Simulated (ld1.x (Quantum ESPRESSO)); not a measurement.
# Logarithmic derivatives: Mg (Z = 12), TM

Mg, norm-conserving Troullier–Martins (Kleinman–Bylander form), made with ld1.x (Quantum ESPRESSO) 7.5 (LDA (PZ), scalar-relativistic). Core [Ne], reference 3s2 3p0. Waves: 3p (bound, empty): rc 3.35 bohr; 3s (bound): rc 2.40 bohr. Local part: the s channel. Core correction: a·sin(br)/r model core, default radius (core density twice the valence density).

The phase is arctan(r·u′/u) with u = r·R(r), unwrapped; energies in Ry, scanned from -2 to 5 Ry. A pole is an energy at which the radial function vanishes at the test radius. The pseudo phase is shifted by a multiple of π to meet the all-electron one at the reference energy, and phase errors are pseudo minus all-electron; the curves can meet again beyond the range given. Levels narrower than the energy grid can be missing from the lists of poles.

| channel | radius (bohr) | reference energy (Ry) | poles, all-electron | poles, pseudo | unbroken range about the reference energy with phases within 0.05 rad | phase error 1 Ry above the reference energy (rad) |
| --- | --- | --- | --- | --- | --- | --- |
| s | 3.66 | -0.35 | 0.12, 3.48 | 0.12, 3.10 | below 1.1 | -0.007 |
| p | 3.66 | -0.10 | 0.66, 3.96 | 0.57, 1.69 | below 0.6 | -0.171 |

Phases in the p channel:

```json
{"E (Ry)": "-2.00", "all-electron": "1.363", "pseudo": "1.362"}
{"E (Ry)": "-1.76", "all-electron": "1.346", "pseudo": "1.346"}
{"E (Ry)": "-1.52", "all-electron": "1.325", "pseudo": "1.325"}
{"E (Ry)": "-1.28", "all-electron": "1.298", "pseudo": "1.296"}
{"E (Ry)": "-1.04", "all-electron": "1.258", "pseudo": "1.256"}
{"E (Ry)": "-0.80", "all-electron": "1.194", "pseudo": "1.192"}
{"E (Ry)": "-0.56", "all-electron": "1.077", "pseudo": "1.075"}
{"E (Ry)": "-0.32", "all-electron": "0.785", "pseudo": "0.783"}
{"E (Ry)": "-0.08", "all-electron": "-0.215", "pseudo": "-0.215"}
{"E (Ry)": "0.16", "all-electron": "-1.159", "pseudo": "-1.169"}
{"E (Ry)": "0.40", "all-electron": "-1.438", "pseudo": "-1.461"}
{"E (Ry)": "0.64", "all-electron": "-1.563", "pseudo": "-1.614"}
{"E (Ry)": "0.88", "all-electron": "-1.645", "pseudo": "-1.798"}
{"E (Ry)": "1.12", "all-electron": "-1.718", "pseudo": "-3.193"}
{"E (Ry)": "1.36", "all-electron": "-1.804", "pseudo": "-4.534"}
{"E (Ry)": "1.60", "all-electron": "-1.936", "pseudo": "-4.683"}
{"E (Ry)": "1.84", "all-electron": "-2.227", "pseudo": "-4.754"}
{"E (Ry)": "2.08", "all-electron": "-3.101", "pseudo": "-4.808"}
{"E (Ry)": "2.32", "all-electron": "-4.055", "pseudo": "-4.862"}
{"E (Ry)": "2.56", "all-electron": "-4.374", "pseudo": "-4.927"}
{"E (Ry)": "2.80", "all-electron": "-4.507", "pseudo": "-5.022"}
{"E (Ry)": "3.04", "all-electron": "-4.580", "pseudo": "-5.194"}
{"E (Ry)": "3.28", "all-electron": "-4.628", "pseudo": "-5.604"}
{"E (Ry)": "3.52", "all-electron": "-4.663", "pseudo": "-6.550"}
{"E (Ry)": "3.76", "all-electron": "-4.691", "pseudo": "-7.229"}
{"E (Ry)": "4.00", "all-electron": "-4.716", "pseudo": "-7.485"}
{"E (Ry)": "4.24", "all-electron": "-4.739", "pseudo": "-7.604"}
{"E (Ry)": "4.48", "all-electron": "-4.762", "pseudo": "-7.673"}
{"E (Ry)": "4.72", "all-electron": "-4.786", "pseudo": "-7.718"}
{"E (Ry)": "4.96", "all-electron": "-4.814", "pseudo": "-7.750"}
```

The run behind this took 1.1 s of wall time on one thread (processor not recorded).
